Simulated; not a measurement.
Values are calculated unless marked as measured or tabulated.
K I, configuration [Ar] 4s1. Code: a radial shooting solver on a logarithmic mesh with Libxc functionals. Model: non-relativistic Kohn-Sham, BLYP, spin-unpolarised, spherical densities, point nucleus.

Radial electron density D(r) = 4 pi r^2 rho(r):

r (bohr),D(r) (e/bohr)
0.0106,4.292
0.01392,6.520
0.01841,9.628
0.02436,13.47
0.03224,17.54
0.04231,20.79
0.05598,22.16
0.07408,20.79
0.09723,17.79
0.1286,15.82
0.1702,17.51
0.2252,21.50
0.2956,22.50
0.3911,17.23
0.5175,9.271
0.6848,5.342
0.8988,6.086
1.189,6.650
1.574,4.593
2.082,1.998
2.733,0.6747
3.616,0.3074
4.784,0.2196
6.28,0.1247
8.309,0.04074
10.99,0.006803
14.55,0.0005019

D(r) has 3 maxima, at r = 0.0560, 0.273, 1.11 bohr, and minima at 0.132, 0.724 bohr, inside which lie 2.16, 10.36 electrons.

The run behind this took 0.07 s on one thread (processor not recorded).
